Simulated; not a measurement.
Results of a calculation; reference values are marked as such.
Species: neutral tantalum. Configuration: [Xe] 4f14 5d3 6s2. Level of theory: Dirac Kohn-Sham, PBEsol, spin-unpolarised, spherical densities, finite nucleus; open shells fill j = l - 1/2 first; Fermi nuclear charge, rms radius 5.3507 fm (a radial shooting solver on a logarithmic mesh with Libxc functionals).

Normalised radial functions P(r) = r R(r) (large component), r in bohr:

| r | 5p3/2 | 6s1/2 |
|---|---|---|
| 0.001276 | 0.0015 | 0.0221 |
| 0.002013 | 0.0036 | 0.0306 |
| 0.003201 | 0.0084 | 0.0408 |
| 0.005051 | 0.0189 | 0.0506 |
| 0.008033 | 0.0413 | 0.0554 |
| 0.01267 | 0.0833 | 0.0460 |
| 0.02016 | 0.1520 | 0.0112 |
| 0.0318 | 0.2260 | -0.0465 |
| 0.05058 | 0.2246 | -0.0866 |
| 0.0798 | 0.0249 | -0.0298 |
| 0.1269 | -0.2976 | 0.1040 |
| 0.2002 | -0.2135 | 0.0665 |
| 0.3185 | 0.3921 | -0.1600 |
| 0.5065 | 0.3110 | -0.0360 |
| 0.7991 | -0.6380 | 0.2810 |
| 1.271 | -0.9801 | 0.0482 |
| 2.005 | -0.4869 | -0.4779 |
| 3.189 | -0.0907 | -0.5985 |
| 5.032 | -0.0051 | -0.3035 |
| 8.003 | 0.0000 | -0.0602 |

5p3/2: eigenvalue -36.602 eV, 3 radial nodes at r = 0.0827, 0.239, 0.596 bohr, <r> = 1.33 bohr, 90 % of the charge inside 1.95 bohr. 6s1/2: eigenvalue -5.376 eV, 5 radial nodes at r = 0.0223, 0.0888, 0.230, 0.530, 1.32 bohr, <r> = 3.31 bohr, 90 % of the charge inside 4.91 bohr.

The run behind this needed 0.2 s of wall time on one thread (processor not recorded).
